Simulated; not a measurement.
The numbers below are computed, except where a source is named.
Q: The einsteinium ion Es9+ is in [Hg] 5f(5/2: 6, 7/2: 0) 6p(1/2: 2, 3/2: 2). Code: a radial shooting solver on a logarithmic mesh with Libxc functionals. Model: Dirac Kohn-Sham, PBE, spin-unpolarised, spherical densities, finite nucleus; Fermi nuclear charge, rms radius of each element as measured or else 0.836 A^(1/3) + 0.57 fm. Sub-shells are occupied by j as written (lower j first in brackets). One electron is removed from 6s1/2, 6p1/2, 6p3/2, 5f5/2 in turn, with full relaxation. Which removal costs least, and what does each cost?

A: 6p3/2 147.63 eV; 5f5/2 151.98 eV; 6p1/2 169.21 eV; 6s1/2 195.79 eV. The 6p3/2 electron leaves first.

Run times: 5 timed runs behind this needed 0.17 to 0.19 s of wall time each (median 0.18 s), on one thread (processor not recorded).
